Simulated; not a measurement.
A set of 12 reactions (substitution), with CCSD(T)/CBS values in kJ/mol:

| reaction | ΔE |
| --- | --- |
| `CCB(Cl)Br` + `NCS` → `CCNCS` + `ClBBr` | 64.5 |
| `C[S][SnH]([F])[Cl]` + `O[SiH2]S[SiH2]F` → `CO[SiH2]S[SiH2]F` + `[F][SnH]([SH])[Cl]` | 51.5 |
| `N=COCF` + CH₃OH → `COC=N` + `OCF` | -44.5 |
| `C[SiH2][Te]B(O)O` + `FCS` → `CSCF` + `OB(O)[Te][SiH3]` | 47.3 |
| `CCCCSC` + H₂S → `CCCCS` + CH₃SH | 9.2 |
| `NC[Se][SiH3]` + H–F → `FC[Se][SiH3]` + NH₃ | 23.7 |
| `N[CH](O)[GeH3]` + `N[SiH3]` → `NC(O)N[SiH3]` + GeH₄ | -16.1 |
| `C=C(N)BF` + `BO` → `BOC(=C)N` + `BF` | 95.9 |
| `C=C[CH2][SnH3]` + `BO` → `BOC=C` + `[CH3][SnH3]` | 33.4 |
| `CO[SiH](Br)OC` + `CB(O)S` → `COB(C)S` + `CO[SiH](O)Br` | -10.7 |
| `[SiH3][CH](S)[SbH2]` + H–F → `FC([SiH3])S` + `[SbH3]` | 84.7 |
| `C=C[CH2][SnH3]` + NH₃ → `N[CH2][SnH3]` + `C=C` | 68.1 |

Program: an electronic-structure code. Geometries: PBE0-D4/def2-TZVP. ΔE: electronic, gas phase. CCSD(T)/CBS adds triple-zeta CCSD(T) − MP2 to the extrapolated MP2 energy (def2 sets, frozen cores). This one scheme is used for every species. Functionals use def2-TZVPP. def2 core potentials past Kr. For Br, Ge, Sb, Se, Sn, Te outer-core shells are correlated without core-valence functions, which leaves a few kJ/mol of doubt a bond. Scalar relativity is left out up to krypton. Each species was taken in one conformer, which may not be the lowest.

Q: Give the mean, mean absolute and largest difference (level minus CCSD(T)/CBS, kJ/mol) for: PBE0-D4, ωB97X-V, ωB97M-V, B2PLYP, PBE, PBE0, HF/def2-TZVPP, MP2/def2-TZVPP, SCS-MP2/def2-TZVPP, CCSD/def2-TZVPP, HF/def2-QZVPP, SCS-MP2/def2-QZVPP, HF/CBS(def2), CCSD/CBS(def2). (Estimate.)

A: the program gave:
| level | mean | mean absolute | largest |
| --- | --- | --- | --- |
| PBE0-D4 | -3.5 | 3.8 | -19.7 |
| ωB97X-V | -7.3 | 7.5 | -30.6 |
| ωB97M-V | -5.0 | 5.3 | -25.5 |
| B2PLYP | -5.7 | 5.9 | -25.9 |
| PBE | -6.7 | 6.9 | -37.3 |
| PBE0 | -5.4 | 5.6 | -29.4 |
| HF/def2-TZVPP | -12.2 | 13.4 | -46.1 |
| MP2/def2-TZVPP | 2.6 | 3.4 | 11.7 |
| SCS-MP2/def2-TZVPP | -1.6 | 1.8 | -4.3 |
| CCSD/def2-TZVPP | -3.6 | 4.2 | -15.0 |
| HF/def2-QZVPP | -12.2 | 13.4 | -44.8 |
| SCS-MP2/def2-QZVPP | 0.0 | 1.0 | 3.0 |
| HF/CBS(def2) | -12.2 | 13.4 | -44.6 |
| CCSD/CBS(def2) | -0.9 | 1.4 | -4.6 |

The largest T1 diagnostic in the set is 0.014, for `BOC(=C)N` (customary mark 0.02).

CCSD(T)/CBS is a level of theory with its own doubt, and the functionals carry their triple-zeta basis error, so these figures describe this set and don't rank the functionals.

Wall-clock times of runs on species here (2 to 18 atoms): PBE0-D4/def2-TZVPP single point (44 runs), 0.15 to 5.5 s each on 2 to 4 threads, plus one NVIDIA H100 GPU for 4 of the runs; wB97M-V/def2-TZVPP single point (44 runs), 0.55 to 18 s each on 2 to 4 threads, plus one NVIDIA H100 GPU for 4 of the runs; MP2/def2-QZVPP single point (33 runs), 3.5 to 45 s each on 2 to 4 threads, plus one NVIDIA H100 GPU for 5 of the runs; PBE0-D4/def2-TZVP vibrational analysis (35 runs), 1.2 s to 13 min each on 2 to 4 threads. They ran on various AMD EPYC, Arm Neoverse and Intel Xeon processors (where recorded). Some hosts and some GPUs were shared with other jobs. The program was a development build.
